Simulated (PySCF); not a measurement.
C2H6Si, SMILES C1C[SiH2]1. Heavy atoms are numbered as in [CH2:1]1[CH2:2][SiH2:3]1. Hydrogens are named by the atom that carries them.

Coordinates come from a B3LYP-D3(BJ)/def2-TZVP optimisation.

Calculation: PBE/def2-TZVPD (PySCF).

Mulliken values depend strongly on the basis, most of all with diffuse functions as here. ESP charges are fitted to the potential on shells at 1.4 to 2.0 van der Waals radii. Atomic charges (e), one atom of each kind:

| atom | Mulliken | IAO | meta-Löwdin | ESP fit |
|---|---|---|---|---|
| C1 (CH2) | -0.38 | (withheld) | -0.44 | -0.36 |
| Si3 (SiH2) | 0.10 | (withheld) | 0.48 | 0.07 |
| H on C1 | 0.17 | (withheld) | 0.13 | 0.16 |
| H on Si3 | -0.02 | (withheld) | -0.07 | 0.01 |

Task: Complete the blanks. (Estimate from the structure and the level; the computed values follow.)

Result: 
- C1 (CH2), IAO: -0.54
- Si3 (SiH2), IAO: 0.62
- H on C1, IAO: 0.16
- H on Si3, IAO: -0.10
